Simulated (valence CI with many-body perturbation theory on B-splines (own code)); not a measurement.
## Th VIII: calculated level list

Calculated by relativistic CI+MBPT: five valence electrons over a frozen Dirac-Fock core [Xe] 4f14 5d10, radial functions for each j: 11 s, 11 p, 10 d, 8 f, 5 g, 2 h, with the one-electron correlation potential Σ1, the two-electron term Σ2, the three-electron term Σ3, Breit, model QED; selected CI, second order for the rest, scaled by the run's own slope (own B-spline code, finite nucleus).

No measured spectrum was set against this ion. As an estimate, levels hold to about 250 cm⁻¹ or 0.2 % of their energy and the worst to 1 %, as in measured heavy ions of charge 2 to 7; those with d or f electrons hold less well. Among the levels kept, up to 2300 cm⁻¹ of a level comes from second order outside the variational space, and about a tenth of that is noise between levels of different J, which matters for small intervals.

Levels 136 to 180 of 193, with energies above the lowest level, (6s^2 6p1/2^2 6p3/2) J=3/2. "Leading %" is the weight of the configuration and term that name the level; weights of strongly mixed levels are sums over their largest components and can fall short. In the jj column 3d3/2^4 stands for four electrons in 3d with j = 3/2.

```tsv
No.	Configuration	Term	J	E (eV)	Leading %	Second component	Leading jj
136	5f²6s²6p	⁴G°	5/2	47.959	71	12 % 5f²6s²6p ⁴F°	5f5/2^2 6s^2 6p3/2 (75 %)
137	5f²6s²6p	⁴G°	7/2	47.965	40	12 % 5f²6s²6p ²F°	5f5/2 5f7/2 6s^2 6p3/2 (67 %)
138	5f²6s²6p	⁴F°	7/2	47.994	54	17 % 5f²6s²6p ⁴G°	5f5/2 5f7/2 6s^2 6p3/2 (79 %)
139	5f6s²6p6d	⁴G	7/2	48.108	14	14 % 5f6s²6p6d ²F	5f7/2 6s^2 6p1/2 6d3/2 (72 %)
140	5f²6s²6p	⁴G°	9/2	48.219	43	36 % 5f²6s²6p ⁴F°	5f5/2 5f7/2 6s^2 6p3/2 (80 %)
141	5f²6s²6p	⁴D°	3/2	48.234	73	21 % 5f²6s²6p ²D°	5f5/2 5f7/2 6s^2 6p3/2 (86 %)
142	5f6s²6p6d	⁴F	3/2	48.242	32	25 % 5f6s²6p6d ²D	5f5/2 6s^2 6p1/2 6d3/2 (72 %)
143	5f6s²6p6d	⁴I	11/2	48.246	37	10 % 5f6s²6p6d ²H	5f7/2 6s^2 6p1/2 6d3/2 (48 %)
144	5f²6s²6p	⁴G°	11/2	48.258	58	16 % 5f²6s²6p ²H°	5f7/2^2 6s^2 6p3/2 (60 %)
145	5f6s²6p6d	⁴F	5/2	48.418	28	17 % 5f6s²6p6d ⁴D	5f7/2 6s^2 6p1/2 6d3/2 (82 %)
146	5f6s6p³	⁴F	9/2	48.428	22	18 % 5f6s²6p6d ⁴H	5f7/2 6s^2 6p1/2 6d3/2 (32 %)
147	5f²6s²6p	²G°	9/2	48.435	35	26 % 5f²6s²6p ⁴G°	5f7/2^2 6s^2 6p3/2 (73 %)
148	5f²6s²6p	⁴D°	5/2	48.574	41	31 % 5f²6s²6p ²D°	5f5/2 5f7/2 6s^2 6p3/2 (76 %)
149	5f²6s²6p	⁴G°	7/2	48.613	33	15 % 5f²6s²6p ²G°	5f5/2 5f7/2 6s^2 6p3/2 (77 %)
150	6s²6p²6d	²D	3/2	48.628	52	9 % 6s²6p²6d ²P	6s^2 6p3/2^2 6d5/2 (45 %)
151	5f6s6p³	⁴D	7/2	48.633	22	12 % 5f6s²6p6d ⁴D	5f7/2 6s 6p1/2 6p3/2^2 (33 %)
152	5f²6s²6p	²I°	11/2	48.660	31	21 % 5f²6s²6p ⁴G°	5f5/2^2 6s^2 6p3/2 (41 %)
153	5f6s²6p6d	²P	3/2	48.760	28	16 % 5f6s²6p6d ⁴P	5f7/2 6s^2 6p1/2 6d3/2 (79 %)
154	5f²6s²6p	²I°	13/2	48.879	60	18 % 5f²6s²6p ⁴H°	5f7/2^2 6s^2 6p3/2 (69 %)
155	5f²6s²6p	²S°	1/2	48.919	46	39 % 5f²6s²6p ⁴P°	5f5/2 5f7/2 6s^2 6p3/2 (79 %)
156	5f6s6p³	⁴G	11/2	48.986	48	8 % 5f6s6p³ ⁴H	5f7/2 6s 6p1/2 6p3/2^2 (38 %)
157	5f²6s²6p	²F°	5/2	49.021	63	9 % 5f²6s²6p ²D°	5f7/2^2 6s^2 6p3/2 (59 %)
158	5f²6s²6p	²G°	9/2	49.056	70	13 % 5f²6s²6p ²H°	5f5/2 5f7/2 6s^2 6p3/2 (72 %)
159	5f6s6p³	⁴P	5/2	49.074	16	13 % 5f6s6p³ ⁴D	5f5/2 6s 6p1/2 6p3/2^2 (30 %)
160	5f6s²6p6d	⁴D	1/2	49.100	26	24 % 5f6s²6p6d ²P	5f5/2 6s^2 6p1/2 6d3/2 (65 %)
161	5f6s6p³	⁴G	9/2	49.135	21	21 % 5f6s6p³ ⁴F	5f5/2 6s 6p1/2 6p3/2^2 (42 %)
162	5f²6s²6p	⁴S°	3/2	49.193	38	34 % 5f²6s²6p ⁴P°	5f5/2 5f7/2 6s^2 6p3/2 (57 %)
163	6s²6p²6d	²D	5/2	49.206	34	14 % 6s²6p²6d ²F	6s^2 6p3/2^2 6d5/2 (60 %)
164	5f6s6p³	⁴H	13/2	49.256	62	16 % 5f6s²6p6d ⁴H	5f7/2 6s 6p1/2 6p3/2^2 (62 %)
165	5f6s6p³	⁴D	3/2	49.366	21	16 % 5f6s6p³ ⁴F	5f7/2 6s 6p1/2 6p3/2^2 (57 %)
166	5f²6s²6p	²H°	11/2	49.417	60	31 % 5f²6s²6p ²I°	5f5/2 5f7/2 6s^2 6p3/2 (57 %)
167	5f²6s²6p	²I°	13/2	49.430	67	18 % 5f²6s²6p ²K°	5f5/2 5f7/2 6s^2 6p3/2 (93 %)
168	5f6s6p³	⁴F	7/2	49.474	35	11 % 5f6s²6p6d ⁴H	5f5/2 6s 6p1/2 6p3/2^2 (33 %)
169	5f²6s²6p	⁴D°	7/2	49.519	56	22 % 5f²6s²6p ²G°	5f5/2 5f7/2 6s^2 6p3/2 (62 %)
170	5f6s6p³	⁴P	1/2	49.649	46	9 % 5f6s²6p6d ⁴P	5f5/2 6s 6p1/2 6p3/2^2 (57 %)
171	5f6s²6p6d	²H	9/2	49.716	17	12 % 5f6s²6p6d ⁴H	5f5/2 6s^2 6p1/2 6d5/2 (49 %)
172	5f²6s²6p	²F°	5/2	49.720	69	9 % 5f²6s²6p ²D°	5f5/2 5f7/2 6s^2 6p3/2 (55 %)
173	5f6s6p³	⁴F	5/2	49.720	30	17 % 5f6s6p³ ⁴D	5f7/2 6s 6p1/2 6p3/2^2 (36 %)
174	5f²6s²6p	²D°	3/2	49.783	42	27 % 5f²6s²6p ²P°	5f7/2^2 6s^2 6p3/2 (50 %)
175	5f²6s²6p	²G°	7/2	49.793	36	35 % 5f²6s²6p ²F°	5f5/2^2 6s^2 6p3/2 (46 %)
176	5f6s²6p6d	²G	7/2	49.849	24	20 % 5f6s²6p6d ⁴H	5f5/2 6s^2 6p1/2 6d3/2 (64 %)
177	6s²6p²7p	⁴P°	1/2	49.856	29	23 % 6s²6p²7p ²S°	6s^2 6p1/2 6p3/2 7p1/2 (73 %)
178	5f²6s²6p	²P°	1/2	49.884	60	8 % 6s²6p²7p ⁴P°	5f7/2^2 6s^2 6p3/2 (56 %)
179	5f6s6p³	⁴P	3/2	49.903	23	17 % 5f6s6p³ ⁴D	5f5/2 6s 6p1/2 6p3/2^2 (45 %)
180	5f6s²6p6d	⁴F	3/2	50.001	18	10 % 5f6s²6p6d ²P	5f5/2 6s^2 6p1/2 6d3/2 (48 %)
```

Where two levels of one J and parity lie close, their mixing, g and order are uncertain.

The calculation behind this needed 16 min (wall time) on one thread of Intel Xeon at 2.3 GHz. The host was shared, so the time is rough.
